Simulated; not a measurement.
Reactions of CH6BBrOSi (`BOC([SiH3])Br`).

Isolated molecules relaxed with PBE0-D4/def2-TZVP; ΔE leaves out vibrations. CCSD(T)/CBS is the MP2 limit (def2-TZVPP, def2-QZVPP) plus CCSD(T) − MP2 in def2-TZVPP, frozen cores. This one scheme is used for every species, atoms too. For atomizations the MP2-based limit and the directly extrapolated one differ by several kJ/mol either way, and by 10 to 25 for some Ge, Se and Sn compounds, so smaller differences from it don't rank the levels. No spin–orbit coupling; open shells (•) take unrestricted orbitals. Spin–orbit coupling would lower the free atoms: a little for B, C, O, Si; clearly for Br. Bonds to Br are less sure, by a few kJ/mol each and by 10 to 20 or more in all where they break to atoms, as the def2 sets lack core-valence functions. Scalar relativity is left out up to krypton. Each species was taken in one conformer, which may not be the lowest.

(1) Order these by ΔE at CCSD(T)/CBS, lowest first. (Estimate.)
A. `BOC([SiH3])Br` + H–F → `FC([SiH3])Br` + `BO`
B. `BOC([SiH3])Br` + CH₃NH₂ → `BNC` + `OC([SiH3])Br`
C. `BOC([SiH3])Br` → B• + Br• + C• + 6 H• + O• + Si•
D. `BOC([SiH3])Br` + H₂O → `BOC(O)[SiH3]` + HBr
E. `BOC([SiH3])Br` + `CO[SiH](O)F` → `CO[SiH](O)[SiH3]` + `BOC(F)Br`

Largest T1 diagnostic: 0.014, for `BOC(O)[SiH3]`.

Answers

(1) B (-0.27 eV), A (+0.08 eV), D (+0.19 eV), E (+2.27 eV), C (+38.70 eV).

Wall times of runs on species here (2 to 13 atoms): PBE0-D4/def2-TZVPP single point (13 runs), 0.15 to 4.8 s each; MP2/def2-QZVPP single point (9 runs), 4.6 to 38 s each; PBE0-D4/def2-TZVP relaxation (13 runs), 0.76 s to 1.7 min each; CCSD(T)/def2-TZVPP single point (13 runs), 0.25 s to 5.9 min each. They ran on 2 to 4 threads of various AMD EPYC and Arm Neoverse processors (where recorded). Some hosts were shared, and the program was a development build.
